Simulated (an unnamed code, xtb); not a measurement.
One start, two levels: AlI2, start shape: linear.

```xyz
3

Al     0.0000     0.0000     0.0000
I      0.8327     1.7652     1.8580
I     -0.8327    -1.7652    -1.8580
```
Charge 0, spin multiplicity 2.

With GFN2-xTB in xtb the first stationary point (minimum) lies 2.57 kcal/mol below the start; the intended bonds are there, in a shape that is linear; point group D∞h.

Task: What does PBE0/def2-TZVP with def2 ECPs, unrestricted in the unnamed code give from the same start?

Result: The same connectivity: the first stationary point (saddle of order 2, 159i, 159i cm⁻¹; D∞h, linear, probably held by the symmetry of the start) lies 2.26 kcal/mol below the start; after following the imaginary mode down by a further 13.4 kcal/mol, the intended bonds are there, in a shape that is bent, 120°; point group C2v.
Bonds (Å): Al1–I2 2.494, Al1–I3 2.494; angles (°): I2–Al1–I3 120.2. Spin–orbit coupling is left out, which matters for heavy atoms.
GFN2-xTB: This xTB method has no spin polarisation; the multiplicity only sets the occupations.
PBE0: <S²> = 0.75. Bonds are judged by distance (1.2 times the sum of covalent radii, 1.32 for bridging hydrogen, 1.5 where pieces are held stiffly; atoms across a flat four-ring of two O, N, S or halogen bridges, and doubly bridged s-block atoms, are not joined).
